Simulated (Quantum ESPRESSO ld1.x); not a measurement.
ld1.x (Quantum ESPRESSO 7.5) input

```
 &input
    atom='Pa',
    iswitch=1,
    rel=2,
    dft='PBESOL',
    config='[Rn] 5f2 7s2',
    rel_dist='energy',
    lsmall=.true.,
    prefix='ld1',
    max_out_wfc=37,
    file_charge='ld1.rho',
 /
```

Command: `OMP_NUM_THREADS=1 ld1.x < ld1.in > ld1.out`

Output (excerpt):

```
     Program LD1 v.7.5 starts

     --------------------------- All-electron run ----------------------------

     dirac relativistic calculation

     atomic number is 91.00
     dft =PBESOL   lsd =0 sic =0 latt =0  beta=0.20 tr2=1.0E-14
     Exchange-correlation= PBESOL
                           (   1   4  10   8   0   0   0)
     mesh =2141 r(mesh) = 100.39782 a.u. xmin = -8.00 dx = 0.00800
     1 Ry =  13.60569312 eV, c = 137.03599908

     n l j   nl                  e(Ry)          e(Ha)          e(eV)
     Spin orbit split results
     1 0 0.5 1S 1( 2.00)     -8288.0376     -4144.0188   -112764.4965
     2 0 0.5 2S 1( 2.00)     -1541.7998      -770.8999    -20977.2551
     2 1 0.5 2P 1( 2.00)     -1485.9337      -742.9669    -20217.1579
     2 1 1.5 2P 1( 4.00)     -1219.4483      -609.7241    -16591.4388
     3 0 0.5 3S 1( 2.00)      -388.0186      -194.0093     -5279.2614
     3 1 0.5 3P 1( 2.00)      -362.7030      -181.3515     -4934.8260
     3 1 1.5 3P 1( 4.00)      -301.4846      -150.7423     -4101.9067
     4 0 0.5 4S 1( 2.00)       -98.4521       -49.2261     -1339.5095
     4 1 0.5 4P 1( 2.00)       -87.1041       -43.5520     -1185.1113
     4 1 1.5 4P 1( 4.00)       -71.2282       -35.6141      -969.1084
     3 2 1.5 3D 1( 4.00)      -261.3480      -130.6740     -3555.8203
     3 2 2.5 3D 1( 6.00)      -248.8593      -124.4297     -3385.9036
     5 0 0.5 5S 1( 2.00)       -22.0653       -11.0327      -300.2138
     5 1 0.5 5P 1( 2.00)       -17.7066        -8.8533      -240.9099
     5 1 1.5 5P 1( 4.00)       -14.0056        -7.0028      -190.5554
     4 2 1.5 4D 1( 4.00)       -53.1387       -26.5694      -722.9891
     4 2 2.5 4D 1( 6.00)       -50.2118       -25.1059      -683.1659
     6 0 0.5 6S 1( 2.00)        -3.8703        -1.9352       -52.6582
     5 2 1.5 5D 1( 4.00)        -7.6481        -3.8241      -104.0579
     5 2 2.5 5D 1( 6.00)        -7.1035        -3.5517       -96.6474
     4 3 2.5 4F 1( 6.00)       -26.4534       -13.2267      -359.9173
     4 3 3.5 4F 1( 8.00)       -25.6989       -12.8495      -349.6518
     6 1 0.5 6P 1( 2.00)        -2.6224        -1.3112       -35.6802
     6 1 1.5 6P 1( 4.00)        -2.0142        -1.0071       -27.4050
     5 3 2.5 5F 1( 2.00)        -0.7130        -0.3565        -9.7009
     5 3 3.5 5F 1( 0.00)        -0.6604        -0.3302        -8.9852
     7 0 0.5 7S 1( 2.00)        -0.7178        -0.3589        -9.7666
     Averaged results
     1 0     1S 1( 2.00)     -8288.0376     -4144.0188   -112764.4965
     2 0     2S 1( 2.00)     -1541.7998      -770.8999    -20977.2551
     2 1     2P 1( 6.00)     -1308.2767      -654.1384    -17800.0119
     3 0     3S 1( 2.00)      -388.0186      -194.0093     -5279.2614
     3 1     3P 1( 6.00)      -321.8907      -160.9454     -4379.5465
     4 0     4S 1( 2.00)       -98.4521       -49.2261     -1339.5095
     4 1     4P 1( 6.00)       -76.5201       -38.2601     -1041.1093
     3 2     3D 1(10.00)      -253.8548      -126.9274     -3453.8703
     5 0     5S 1( 2.00)       -22.0653       -11.0327      -300.2138
     5 1     5P 1( 6.00)       -15.2392        -7.6196      -207.3403
     4 2     4D 1(10.00)       -51.3825       -25.6913      -699.0951
     6 0     6S 1( 2.00)        -3.8703        -1.9352       -52.6582
     5 2     5D 1(10.00)        -7.3213        -3.6607       -99.6116
     4 3     4F 1(14.00)       -26.0223       -13.0111      -354.0513
     6 1     6P 1( 6.00)        -2.2170        -1.1085       -30.1634
     5 3     5F 1( 2.00)        -0.6829        -0.3415        -9.2919
     7 0     7S 1( 2.00)        -0.7178        -0.3589        -9.7666

     final scf error:  9.2E-15 reached in  28 iterations

     Etot =  -54590.154686 Ry,  -27295.077343 Ha, -742736.892195 eV

     Ekin =   66595.403456 Ry,   33297.701728 Ha,  906076.622820 eV
     Encl = -140622.879596 Ry,  -70311.439798 Ha,-1913271.745850 eV
     Eh   =   20361.532330 Ry,   10180.766165 Ha,  277032.760389 eV
     Exc  =    -924.210876 Ry,    -462.105438 Ha,  -12574.529555 eV

     normalization and overlap integrals

     s(1S/1S) =  1.000000  <r> =   0.0139  <r2> =    0.0003  r(max) =   0.0083
     s(2S/2S) =  1.000000  <r> =   0.0575  <r2> =    0.0040  r(max) =   0.0491
     s(2P/2P) =  1.000000  <r> =   0.0466  <r2> =    0.0028  r(max) =   0.0359
     s(2P/2P) =  1.000000  <r> =   0.0567  <r2> =    0.0039  r(max) =   0.0442
     s(3S/3S) =  1.000000  <r> =   0.1496  <r2> =    0.0258  r(max) =   0.1388
     s(3P/3P) =  1.000000  <r> =   0.1406  <r2> =    0.0232  r(max) =   0.1291
     s(3P/3P) =  1.000000  <r> =   0.1588  <r2> =    0.0293  r(max) =   0.1468
     s(4S/4S) =  1.000000  <r> =   0.3257  <r2> =    0.1199  r(max) =   0.3089
     s(4P/4P) =  1.000000  <r> =   0.3243  <r2> =    0.1198  r(max) =   0.3064
     s(4P/4P) =  1.000000  <r> =   0.3606  <r2> =    0.1478  r(max) =   0.3400
     s(3D/3D) =  1.000000  <r> =   0.1370  <r2> =    0.0220  r(max) =   0.1136
     s(3D/3D) =  1.000000  <r> =   0.1424  <r2> =    0.0237  r(max) =   0.1173
     s(5S/5S) =  1.000000  <r> =   0.6826  <r2> =    0.5210  r(max) =   0.6448
     s(5P/5P) =  1.000000  <r> =   0.7116  <r2> =    0.5688  r(max) =   0.6657
     s(5P/5P) =  1.000000  <r> =   0.7912  <r2> =    0.7027  r(max) =   0.7387
     s(4D/4D) =  1.000000  <r> =   0.3580  <r2> =    0.1477  r(max) =   0.3293
     s(4D/4D) =  1.000000  <r> =   0.3689  <r2> =    0.1567  r(max) =   0.3373
     s(6S/6S) =  1.000000  <r> =   1.5100  <r2> =    2.5458  r(max) =   1.3898
     s(5D/5D) =  1.000000  <r> =   0.8920  <r2> =    0.9042  r(max) =   0.8002
     s(5D/5D) =  1.000000  <r> =   0.9206  <r2> =    0.9632  r(max) =   0.8262
     s(4F/4F) =  1.000000  <r> =   0.3597  <r2> =    0.1519  r(max) =   0.2897
     s(4F/4F) =  1.000000  <r> =   0.3652  <r2> =    0.1564  r(max) =   0.2920
     s(6P/6P) =  1.000000  <r> =   1.6899  <r2> =    3.2073  r(max) =   1.5176
     s(6P/6P) =  1.000000  <r> =   1.9207  <r2> =    4.1482  r(max) =   1.7111
     s(5F/5F) =  1.000000  <r> =   1.5408  <r2> =    2.9624  r(max) =   1.1020
     s(5F/5F) =  1.000000  <r> =   1.5893  <r2> =    3.1675  r(max) =   1.1288
     s(7S/7S) =  1.000000  <r> =   3.7510  <r2> =   15.6938  r(max) =   3.3775

     ------------------------ End of All-electron run ------------------------
```

Run on one thread of a shared host, so times are rough (Intel(R) Xeon(R) Processor @ 2.60GHz): 0.82 s of CPU time, 0.84 s wall, 28 iterations on 2141 mesh points.
